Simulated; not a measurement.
C20H12ClCrN4⁺, that is CrCl porphine with one electron fewer. Total charge 1; triplet. Geometry PBE-D4/def2-SVP, that of the neutral quartet; atoms count from 1.

```xyz
38

C     3.437    1.825   -1.826
C     2.448    2.529   -2.467
C     1.188    2.019   -1.976
C    -0.065    2.482   -2.382
C    -1.294    1.998   -1.930
C    -2.580    2.487   -2.373
C    -3.532    1.768   -1.695
C    -2.824    0.841   -0.841
C    -3.440   -0.070    0.019
C    -2.778   -0.981    0.845
C    -3.438   -1.923    1.720
C    -2.450   -2.628    2.360
C    -1.189   -2.113    1.874
C     0.064   -2.567    2.290
C     1.293   -2.092    1.828
C     2.579   -2.586    2.267
C     3.531   -1.866    1.590
C     2.823   -0.935    0.740
C     3.439   -0.014   -0.110
C     2.776    0.887   -0.946
N     1.405    1.010   -1.057
N     1.458   -1.093    0.888
N    -1.406   -1.117    0.942
N    -1.460    0.986   -1.004
H     4.524    1.921   -1.933
H     2.551    3.327   -3.212
H    -0.085    3.294   -3.122
H    -2.724    3.283   -3.113
H    -4.624    1.847   -1.761
H    -4.539   -0.073    0.047
H    -4.525   -2.025    1.821
H    -2.552   -3.431    3.099
H     0.085   -3.368    3.043
H     2.722   -3.387    3.002
H     4.623   -1.949    1.650
H     4.538    0.001   -0.124
Cr    0.001    0.110    0.118
Cl    0.019    1.601    1.729
```

Single mean-field runs in def2-TZVP are fitted with def2-universal-jkfit. The charge 1 triplet is spin-contaminated (final ⟨S²⟩ up to 3.11, 2.00 for a pure state). At PBE0-D4/def2-TZVP a quintet of charge 1 lies 0.11 eV below the triplet at the same geometry.

Estimate the Mulliken populations of the heavy atoms from the PBE0/def2-TZVP orbitals of the program.


```csv
atom,charge (e),spin (α − β),d electrons
C1,-0.18,0.00,–
C2,-0.18,0.00,–
C3,0.35,0.09,–
C4,-0.48,-0.30,–
C5,0.35,0.09,–
C6,-0.18,0.00,–
C7,-0.18,0.00,–
C8,0.35,0.09,–
C9,-0.48,-0.30,–
C10,0.35,0.09,–
C11,-0.18,0.00,–
C12,-0.18,0.00,–
C13,0.35,0.09,–
C14,-0.48,-0.30,–
C15,0.35,0.09,–
C16,-0.18,0.00,–
C17,-0.18,0.00,–
C18,0.35,0.09,–
C19,-0.48,-0.30,–
C20,0.35,0.09,–
N21,-0.16,-0.19,–
N22,-0.16,-0.19,–
N23,-0.16,-0.19,–
N24,-0.16,-0.19,–
Cr37,0.43,3.20,4.39
Cl38,-0.30,-0.01,–
```
Mulliken values depend strongly on the basis.

Where does the spin sit?

Summed by element: C -0.50, N -0.74, H 0.05, Cr 3.20, Cl -0.01, of 2 unpaired in all. Largest on single atoms: Cr37 3.20, C19 -0.30, C4 -0.30.

And the Mayer bond orders between heavy atoms (over 0.3)?

N21–Cr37 0.63 (2.04 Å); N22–Cr37 0.63 (2.04 Å); N23–Cr37 0.63 (2.04 Å); N24–Cr37 0.63 (2.04 Å); Cr37–Cl38 1.19 (2.20 Å); C1–C2 1.57 (1.37 Å); C1–C20 1.14 (1.45 Å); C2–C3 1.14 (1.45 Å); C3–C4 1.24 (1.40 Å); C3–N21 1.18 (1.38 Å); C4–C5 1.24 (1.40 Å); C5–C6 1.14 (1.45 Å); C5–N24 1.18 (1.38 Å); C6–C7 1.57 (1.37 Å); C7–C8 1.14 (1.45 Å); C8–C9 1.24 (1.40 Å); C8–N24 1.18 (1.38 Å); C9–C10 1.24 (1.40 Å); C10–C11 1.14 (1.45 Å); C10–N23 1.18 (1.38 Å); C11–C12 1.57 (1.37 Å); C12–C13 1.14 (1.45 Å); C13–C14 1.24 (1.40 Å); C13–N23 1.18 (1.38 Å); C14–C15 1.24 (1.40 Å); C15–C16 1.14 (1.45 Å); C15–N22 1.18 (1.38 Å); C16–C17 1.57 (1.37 Å); C17–C18 1.14 (1.45 Å); C18–C19 1.24 (1.40 Å); C18–N22 1.18 (1.38 Å); C19–C20 1.24 (1.40 Å); C20–N21 1.18 (1.38 Å).
